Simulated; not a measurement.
`CC(N)(F)F` and `BCC(N)(F)F` differ in one atom or group.

PBE0-D4/def2-TZVP geometries, multiplicity 1. Each molecule was computed in one conformer, which needn't be the lowest.

```csv
property,`CC(N)(F)F`
LUMO energy (PBE0/def2-TZVPP) / eV,0.96
size of the dipole moment (B3LYP/def2-TZVPP) / D,2.18
HOMO–LUMO gap (ωB97M-V/def2-TZVPP) / eV,13.03
HOMO energy (PBE0/def2-TZVPP) / eV,-8.24
size of the dipole moment (ωB97M-V/def2-TZVPP) / D,2.18
HOMO–LUMO gap (PBE0/def2-TZVPP) / eV,9.20
```

Problem. What does the change do to each property? (Best estimate.)

Solution. The program gave:
| property | `BCC(N)(F)F` | shift |
| --- | --- | --- |
| LUMO energy (PBE0/def2-TZVPP) / eV | -1.56 | -2.52 |
| size of the dipole moment (B3LYP/def2-TZVPP) / D | 3.50 | 1.32 |
| HOMO–LUMO gap (ωB97M-V/def2-TZVPP) / eV | 10.66 | -2.37 |
| HOMO energy (PBE0/def2-TZVPP) / eV | -7.88 | 0.36 |
| size of the dipole moment (ωB97M-V/def2-TZVPP) / D | 3.51 | 1.33 |
| HOMO–LUMO gap (PBE0/def2-TZVPP) / eV | 6.32 | -2.88 |

With PBE0 the HOMO rises by 0.36 eV and the LUMO falls by 2.52 eV, so the gap narrows by about 2.88 eV. PBE moves the HOMO by 0.24 eV and ωB97M-V by 0.42 eV. Dipoles are sizes alone; their direction can turn.

Positive LUMOs are unbound, so they and the gaps depend on the basis.

B3LYP here is the variant with VWN-RPA as its local correlation; programs differ in this.

Wall times of runs on species here (10 to 12 atoms): PBE0-D4/def2-TZVPP single point (2 runs), 1.1 to 2.7 s each; B97M-V/def2-TZVPP single point, 2.5 s; wB97M-V/def2-TZVPP single point (2 runs), 3.3 to 7.5 s each; PBE0-D4/def2-TZVP relaxation (2 runs), 8.5 to 39 s each; PBE0-D4/def2-TZVP vibrational analysis, 48 s. They ran on 4 threads of AMD EPYC 9R14 or Intel Xeon 6975P-C. The hosts were shared with other jobs. The program was a development build.
